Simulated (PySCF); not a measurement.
PySCF input file for C2H8FNSi, SMILES C[C@@H](N)[SiH2]F, PBE/def2-TZVP. The structure is a stationary point at PBE0-D3(BJ)/def2-SVP. The structure was generated by enumeration; whether it is a known compound was not checked. One conformer was computed; it need not be the lowest.

```python
import numpy as np
from pyscf import gto, scf, dft, lo
from pyscf.data import radii
from pyscf.prop.polarizability import rks as pol

mol = gto.M(
    atom='''
    C     1.48182859    1.22729315    0.81753849
    C     0.88669859    0.02740998    0.09086078
    N     0.81065303   -1.11824797    0.98465378
    Si   -0.87288111    0.41019812   -0.45505532
    F    -1.51710977   -0.98438618   -1.01309478
    H     0.89893336    1.46654523    1.72078660
    H     2.51517220    1.01491386    1.14092817
    H     1.52100431    2.12044700    0.17403875
    H     1.49253085   -0.15185706   -0.82682627
    H     0.43123231   -1.93014996    0.50160416
    H     1.73719389   -1.37955454    1.32023072
    H    -1.70764702    0.87597450    0.68682305
    H    -0.89983079    1.39989999   -1.57192969
    ''',
    basis='def2-TZVP',
    charge=0,
    spin=0,
    max_memory=1600,
    verbose=4,
)
mf = dft.RKS(mol, xc='pbe').density_fit(auxbasis='def2-universal-jkfit')
mf.grids.level = 3
mf.conv_tol = 1e-10
mf.max_cycle = 100
mf.kernel()
mf.analyze()

# [left out here: the lines that compute and print the populations, bond orders and multipoles]
```

Output:

```
[...]
MO #152 energy= 3.05066424613096   occ= 0
MO #153 energy= 3.15661888084795   occ= 0
MO #154 energy= 3.16812331790306   occ= 0
MO #155 energy= 3.18268762200148   occ= 0
MO #156 energy= 3.21583296004808   occ= 0
MO #157 energy= 3.23289977993686   occ= 0
MO #158 energy= 3.25736033434237   occ= 0
MO #159 energy= 3.29388897782706   occ= 0
MO #160 energy= 3.32934338070544   occ= 0
MO #161 energy= 3.3375376194721    occ= 0
MO #162 energy= 3.3886012716233    occ= 0
MO #163 energy= 3.52266272624086   occ= 0
MO #164 energy= 3.59150746526261   occ= 0
MO #165 energy= 3.6043975019042    occ= 0
MO #166 energy= 3.6387749989271    occ= 0
MO #167 energy= 3.69794679509548   occ= 0
MO #168 energy= 3.76461321906307   occ= 0
MO #169 energy= 3.82989253384017   occ= 0
MO #170 energy= 3.86505366845936   occ= 0
MO #171 energy= 3.93146184448367   occ= 0
MO #172 energy= 3.98851917503135   occ= 0
MO #173 energy= 4.0509131500787    occ= 0
MO #174 energy= 4.1857157072488    occ= 0
MO #175 energy= 4.21579502816251   occ= 0
MO #176 energy= 4.28306372399005   occ= 0
MO #177 energy= 4.33367367012924   occ= 0
MO #178 energy= 4.41827965706397   occ= 0
MO #179 energy= 4.56131651778133   occ= 0
MO #180 energy= 4.66729372802637   occ= 0
MO #181 energy= 4.71099994438654   occ= 0
MO #182 energy= 4.74198182311021   occ= 0
MO #183 energy= 4.81422609803376   occ= 0
MO #184 energy= 4.97479286545316   occ= 0
MO #185 energy= 5.00794816084839   occ= 0
MO #186 energy= 5.10321780369246   occ= 0
MO #187 energy= 5.15736578579218   occ= 0
MO #188 energy= 5.41844218453726   occ= 0
MO #189 energy= 5.67044074337865   occ= 0
MO #190 energy= 6.04424434935966   occ= 0
MO #191 energy= 6.13026387170519   occ= 0
MO #192 energy= 6.34121856118611   occ= 0
MO #193 energy= 6.74074458405437   occ= 0
MO #194 energy= 6.74119375553852   occ= 0
MO #195 energy= 6.75739241859134   occ= 0
MO #196 energy= 6.76214808041513   occ= 0
MO #197 energy= 6.78693499320646   occ= 0
MO #198 energy= 6.8153070673947    occ= 0
MO #199 energy= 7.05813254068833   occ= 0
MO #200 energy= 8.16795687745635   occ= 0
MO #201 energy= 8.17769091591235   occ= 0
MO #202 energy= 8.40772870797128   occ= 0
MO #203 energy= 8.43152810100817   occ= 0
MO #204 energy= 8.587125297357     occ= 0
MO #205 energy= 11.2373646751888   occ= 0
MO #206 energy= 22.0300606665127   occ= 0
MO #207 energy= 22.1388954265489   occ= 0
MO #208 energy= 31.596757097961    occ= 0
MO #209 energy= 56.4467937976452   occ= 0
 ** Mulliken pop on meta-lowdin orthogonal AOs  **
 ** Mulliken pop  **
pop of  0 C 1s            1.99985
pop of  0 C 2s            1.03477
pop of  0 C 3s            0.00206
pop of  0 C 4s            0.00104
pop of  0 C 5s            0.00005
pop of  0 C 2px           1.11717
pop of  0 C 2py           1.06696
pop of  0 C 2pz           1.10945
pop of  0 C 3px           0.00178
pop of  0 C 3py           0.00294
pop of  0 C 3pz           0.00207
pop of  0 C 4px           0.00065
pop of  0 C 4py           0.00037
pop of  0 C 4pz           0.00031
pop of  0 C 3dxy          0.00045
pop of  0 C 3dyz          0.00121
pop of  0 C 3dz^2         0.00046
pop of  0 C 3dxz          0.00090
pop of  0 C 3dx2-y2       0.00078
pop of  0 C 4dxy          0.00011
pop of  0 C 4dyz          0.00021
pop of  0 C 4dz^2         0.00021
pop of  0 C 4dxz          0.00020
pop of  0 C 4dx2-y2       0.00034
pop of  0 C 4f-3          0.00011
pop of  0 C 4f-2          0.00030
pop of  0 C 4f-1          0.00016
pop of  0 C 4f+0          0.00015
pop of  0 C 4f+1          0.00033
pop of  0 C 4f+2          0.00083
pop of  0 C 4f+3          0.00020
pop of  1 C 1s            1.99986
pop of  1 C 2s            1.02528
pop of  1 C 3s            0.00165
pop of  1 C 4s            0.00215
pop of  1 C 5s            0.00023
pop of  1 C 2px           1.18417
pop of  1 C 2py           0.95138
pop of  1 C 2pz           1.02824
pop of  1 C 3px           0.00180
pop of  1 C 3py           0.00297
pop of  1 C 3pz           0.00270
pop of  1 C 4px           0.00097
pop of  1 C 4py           0.00041
pop of  1 C 4pz           0.00063
pop of  1 C 3dxy          0.00190
pop of  1 C 3dyz          0.00175
pop of  1 C 3dz^2         0.00230
pop of  1 C 3dxz          0.00112
pop of  1 C 3dx2-y2       0.00160
pop of  1 C 4dxy          0.00043
pop of  1 C 4dyz          0.00030
pop of  1 C 4dz^2         0.00020
pop of  1 C 4dxz          0.00035
pop of  1 C 4dx2-y2       0.00020
pop of  1 C 4f-3          0.00013
pop of  1 C 4f-2          0.00027
pop of  1 C 4f-1          0.00010
pop of  1 C 4f+0          0.00010
pop of  1 C 4f+1          0.00041
pop of  1 C 4f+2          0.00073
pop of  1 C 4f+3          0.00012
pop of  2 N 1s            1.99989
pop of  2 N 2s            1.35294
pop of  2 N 3s            0.00545
pop of  2 N 4s            0.00074
pop of  2 N 5s            0.00006
pop of  2 N 2px           1.39717
pop of  2 N 2py           1.19043
pop of  2 N 2pz           1.51585
pop of  2 N 3px           0.00947
pop of  2 N 3py           0.00267
pop of  2 N 3pz           0.01791
pop of  2 N 4px           0.00108
pop of  2 N 4py           0.00043
pop of  2 N 4pz           0.00152
pop of  2 N 3dxy          0.00072
pop of  2 N 3dyz          0.00257
pop of  2 N 3dz^2         0.00157
pop of  2 N 3dxz          0.00194
pop of  2 N 3dx2-y2       0.00145
pop of  2 N 4dxy          0.00014
pop of  2 N 4dyz          0.00010
pop of  2 N 4dz^2         0.00008
pop of  2 N 4dxz          0.00014
pop of  2 N 4dx2-y2       0.00011
pop of  2 N 4f-3          0.00009
pop of  2 N 4f-2          0.00031
pop of  2 N 4f-1          0.00005
pop of  2 N 4f+0          0.00014
pop of  2 N 4f+1          0.00014
pop of  2 N 4f+2          0.00051
pop of  2 N 4f+3          0.00020
pop of  3 Si 1s           1.99998
pop of  3 Si 2s           1.99957
pop of  3 Si 3s           1.03491
pop of  3 Si 4s           0.00591
pop of  3 Si 5s           0.00039
pop of  3 Si 2px          1.99979
pop of  3 Si 2py          1.99978
pop of  3 Si 2pz          1.99979
pop of  3 Si 3px          0.67624
pop of  3 Si 3py          0.51671
pop of  3 Si 3pz          0.77843
pop of  3 Si 4px          0.01022
pop of  3 Si 4py          0.01131
pop of  3 Si 4pz          0.01194
pop of  3 Si 5px          0.00117
pop of  3 Si 5py          0.00156
pop of  3 Si 5pz          0.00072
pop of  3 Si 6px          0.00014
pop of  3 Si 6py          0.00015
pop of  3 Si 6pz          0.00010
pop of  3 Si 3dxy         0.00658
pop of  3 Si 3dyz         0.01310
pop of  3 Si 3dz^2        0.00650
pop of  3 Si 3dxz         0.00616
pop of  3 Si 3dx2-y2      0.01052
pop of  3 Si 4dxy         0.00267
pop of  3 Si 4dyz         0.00334
pop of  3 Si 4dz^2        0.00115
pop of  3 Si 4dxz         0.00248
pop of  3 Si 4dx2-y2      0.00229
pop of  3 Si 4f-3         0.00046
pop of  3 Si 4f-2         0.00056
pop of  3 Si 4f-1         0.00088
pop of  3 Si 4f+0         0.00021
pop of  3 Si 4f+1         0.00035
pop of  3 Si 4f+2         0.00101
pop of  3 Si 4f+3         0.00039
pop of  4 F 1s            1.99995
pop of  4 F 2s            1.84877
pop of  4 F 3s            0.00164
pop of  4 F 4s            0.00047
pop of  4 F 5s            0.00004
pop of  4 F 2px           1.90356
pop of  4 F 2py           1.81005
pop of  4 F 2pz           1.91063
pop of  4 F 3px           0.00222
pop of  4 F 3py           0.00112
pop of  4 F 3pz           0.00247
pop of  4 F 4px           0.00020
pop of  4 F 4py           0.00066
pop of  4 F 4pz           0.00019
pop of  4 F 3dxy          0.00208
pop of  4 F 3dyz          0.00183
pop of  4 F 3dz^2         0.00097
pop of  4 F 3dxz          0.00060
pop of  4 F 3dx2-y2       0.00193
pop of  4 F 4dxy          0.00037
pop of  4 F 4dyz          0.00031
pop of  4 F 4dz^2         0.00017
pop of  4 F 4dxz          0.00010
pop of  4 F 4dx2-y2       0.00033
pop of  4 F 4f-3          0.00004
pop of  4 F 4f-2          0.00004
pop of  4 F 4f-1          0.00004
pop of  4 F 4f+0          0.00003
pop of  4 F 4f+1          0.00001
pop of  4 F 4f+2          0.00004
pop of  4 F 4f+3          0.00007
pop of  5 H 1s            0.87347
pop of  5 H 2s            0.00451
pop of  5 H 3s            0.00260
pop of  5 H 2px           0.00018
pop of  5 H 2py           0.00009
pop of  5 H 2pz           0.00046
pop of  6 H 1s            0.88011
pop of  6 H 2s            0.00355
pop of  6 H 3s            0.00240
pop of  6 H 2px           0.00050
pop of  6 H 2py           0.00009
pop of  6 H 2pz           0.00012
pop of  7 H 1s            0.87645
pop of  7 H 2s            0.00370
pop of  7 H 3s            0.00236
pop of  7 H 2px           0.00007
pop of  7 H 2py           0.00048
pop of  7 H 2pz           0.00019
pop of  8 H 1s            0.90154
pop of  8 H 2s            0.00383
pop of  8 H 3s            0.00263
pop of  8 H 2px           0.00035
pop of  8 H 2py           0.00048
pop of  8 H 2pz           0.00042
pop of  9 H 1s            0.76610
pop of  9 H 2s            0.00531
pop of  9 H 3s            0.00392
pop of  9 H 2px           0.00103
pop of  9 H 2py           0.00057
pop of  9 H 2pz           0.00114
pop of  10 H 1s           0.77344
pop of  10 H 2s           0.00472
pop of  10 H 3s           0.00385
pop of  10 H 2px          0.00086
pop of  10 H 2py          0.00029
pop of  10 H 2pz          0.00151
pop of  11 H 1s           1.09236
pop of  11 H 2s           0.00392
pop of  11 H 3s           0.00091
pop of  11 H 2px          0.00142
pop of  11 H 2py          0.00035
pop of  11 H 2pz          0.00241
pop of  12 H 1s           1.10127
pop of  12 H 2s           0.00374
pop of  12 H 3s           0.00108
pop of  12 H 2px          0.00008
pop of  12 H 2py          0.00157
pop of  12 H 2pz          0.00251
 [note: PySCF takes these on meta-Lowdin orbitals]
 ** Mulliken atomic charges  **
charge of    0C =     -0.34640
charge of    1C =     -0.21445
charge of    2N =     -0.50587
charge of    3Si =      0.89255
charge of    4F =     -0.49092
charge of    5H =      0.11870
charge of    6H =      0.11324
charge of    7H =      0.11675
charge of    8H =      0.09075
charge of    9H =      0.22193
charge of   10H =      0.21532
charge of   11H =     -0.10136
charge of   12H =     -0.11024
Dipole moment(X, Y, Z, Debye):  1.99881,  0.42957, -0.04986
Mulliken charges [-0.3884 -0.0257 -0.4953  0.4506 -0.3122  0.1296  0.1131  0.1195  0.0799
  0.2237  0.2018 -0.0436 -0.053 ] spin [0. 0. 0. 0. 0. 0. 0. 0. 0. 0. 0. 0. 0.]
lowdin charges [-0.3171 -0.4852 -0.1403  0.2107 -0.0113  0.1282  0.1219  0.1285  0.1357
  0.1548  0.1488 -0.0347 -0.04  ] spin [0. 0. 0. 0. 0. 0. 0. 0. 0. 0. 0. 0. 0.]
meta_lowdin charges [-0.3464 -0.2145 -0.5059  0.8925 -0.4909  0.1187  0.1132  0.1168  0.0907
  0.2219  0.2153 -0.1014 -0.1102] spin [0. 0. 0. 0. 0. 0. 0. 0. 0. 0. 0. 0. 0.]
IAO charges [-0.4285 -0.2869 -0.5836  1.0488 -0.5251  0.1486  0.1416  0.1455  0.1162
  0.2543  0.247  -0.1341 -0.1439] spin [0. 0. 0. 0. 0. 0. 0. 0. 0. 0. 0. 0. 0.]
bond order C1-C2: Mayer 0.972, Wiberg (Lowdin) 1.281
bond order C1-N3: Mayer 0.013, Wiberg (Lowdin) 0.136
bond order C2-N3: Mayer 0.947, Wiberg (Lowdin) 1.430
bond order C1-Si4: Mayer 0.052, Wiberg (Lowdin) 0.180
bond order C2-Si4: Mayer 0.967, Wiberg (Lowdin) 1.066
bond order N3-Si4: Mayer 0.062, Wiberg (Lowdin) 0.175
bond order Si4-F5: Mayer 1.088, Wiberg (Lowdin) 1.696
bond order C1-H6: Mayer 0.967, Wiberg (Lowdin) 0.896
bond order C1-H7: Mayer 0.952, Wiberg (Lowdin) 0.893
bond order C1-H8: Mayer 0.962, Wiberg (Lowdin) 0.895
bond order C2-H9: Mayer 0.915, Wiberg (Lowdin) 0.810
bond order N3-H10: Mayer 0.919, Wiberg (Lowdin) 0.943
bond order N3-H11: Mayer 0.920, Wiberg (Lowdin) 0.943
bond order Si4-H12: Mayer 0.923, Wiberg (Lowdin) 0.930
bond order Si4-H13: Mayer 0.918, Wiberg (Lowdin) 0.931
dipole / D [ 1.9988  0.4296 -0.0499] traceless quadrupole (Buckingham) / D A [[ 1.5259 -3.9844  0.0557]
 [-3.9844  2.6035 -0.7444]
 [ 0.0557 -0.7444 -4.1295]]
ESP charges [-0.5418  0.2631 -0.8687  0.397  -0.2481  0.161   0.158   0.1329  0.009
  0.336   0.3464 -0.0567 -0.0883]
Isotropic polarizability 60.5901200641
Polarizability anisotropy 4.54147334163
 [note: both in bohr^3. This anisotropy is taken from the diagonal elements only, so it depends on the axes; the true, rotation-invariant anisotropy also includes the off-diagonal elements (xy -0.64, xz 5.04, yz -2.47) and is much larger]
```

The calculation finished and met its thresholds.
